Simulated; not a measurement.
A nudged elastic band was laid between two geometries of C2H3AlO (7 atoms, charge 0, multiplicity 1).

Theory: RKS B3LYP-D4/def2-SVP.

```yaml
movable_images: 5
climbing_image: yes
spring: 5.0 eV/Å²
optimiser: quadratic models (default)
start_path: IDPP
force_threshold: 0.03 eV/Å
iteration_limit: 46
end_points: relaxed
```

First end point:

```xyz
7
Properties=species:S:1:pos:R:3
O -1.756 0.244 -0.479
C -0.434 0.158 -0.294
C 0.305 -0.401 0.731
Al 1.414 0.333 -0.570
H -2.211 -0.177 0.272
H -0.059 -0.908 1.637
H 2.742 0.751 -1.296
```

Last end point:

```xyz
7
Properties=species:S:1:pos:R:3
O -1.813 -0.017 -0.009
C -0.470 0.019 -0.044
C 0.401 -0.493 0.897
Al 1.333 0.294 -0.502
H -2.151 0.419 -0.803
H 0.153 -1.013 1.830
H 2.547 0.790 -1.369
```

Which bonds break or form, and what moves?

No bond is made or broken. The dihedral H5–O1–C2–C3 goes from 0 to -180°.

Give the energies along the band, and the barrier.

The forces met the threshold. The highest image is number 3 of 0 to 6, 0.36 eV above the first end and 0.39 eV above the last; the last end lies 0.03 eV below the first. A vibrational analysis at the climbing image gives one clearly imaginary mode, 541i cm⁻¹: a first-order saddle point.

```csv
image,path coordinate (Å),energy (eV),dihedral H5–O1–C2–C3 (°)
0,0.00,0.00,0
1,0.34,0.07,20
2,0.68,0.25,52
3,1.02,0.36,88
4,1.36,0.26,123
5,1.71,0.06,154
6,2.05,-0.03,-180
```

What is the geometry of the highest image?


```xyz
7
Properties=species:S:1:pos:R:3:forces:R:3
O -1.797 -0.129 -0.388 -0.01 -0.01 0.00
C -0.448 0.003 -0.231 0.01 0.00 0.00
C 0.390 -0.620 0.661 0.01 0.00 0.00
Al 1.346 0.465 -0.535 0.00 0.00 0.00
H -2.249 0.499 0.193 0.01 0.00 0.00
H 0.115 -1.327 1.456 -0.01 0.00 0.00
H 2.643 1.109 -1.155 0.00 0.00 0.00
```

What are the harmonic wavenumbers there?

541i, 324, 356, 471, 489, 609, 721, 872, 1019, 1121, 1199, 1524, 1968, 3121, 3804 cm⁻¹.

Time of the run: 2.4 min on 1 thread of AMD EPYC 7R43 64-Core Processor (Zen 3), on a shared host, peak memory 0.15 GiB.
